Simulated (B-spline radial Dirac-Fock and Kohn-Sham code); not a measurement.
## Elastic and transport cross sections of californium for electrons

These are calculated numbers from a radial atomic solver; the model is relativistic (Dirac) partial waves in the static field of the Dirac-Fock atom with Furness-McCarthy exchange, without polarisation or absorption potentials. σ_tr1 and σ_tr2 weight the cross section with 1 − P₁ and 1 − P₂ of cos θ; "backward" is the share scattered beyond 90°.

```
energy (eV)  σ (a₀²)  σ_tr1 (a₀²)  σ_tr2 (a₀²)  σ/σ_tr1  backward (%)
        647     15.0         3.59         4.51     4.19            11
        673     14.8         3.52         4.36     4.21            11
        979     12.8         2.84         3.06     4.51           9.7
       1000     12.7         2.79         2.99     4.54           9.6
       1010     12.6         2.77         2.96     4.55           9.5
       1080     12.2         2.64         2.77     4.63           9.2
       1500     10.5         2.01         1.98     5.23           7.9
       1580     10.3         1.92         1.88     5.35           7.7
       2000     9.19         1.52         1.50     6.03           7.0
       2040     9.11         1.49         1.47     6.10           6.9
       2550     8.19         1.18         1.19     6.96           6.1
       2810        ?            ?            ?        ?             ?
       3000     7.58        0.981         1.03     7.72           5.5
```

**Question.** Fill in the row for 2.81 keV.

**Answer.** σ = 7.82 a₀², σ_tr1 = 1.06 a₀², σ_tr2 = 1.09 a₀², σ/σ_tr1 = 7.40, backward 5.7 %. The ratio σ/σ_tr1 is roughly the number of elastic collisions that randomise the direction.
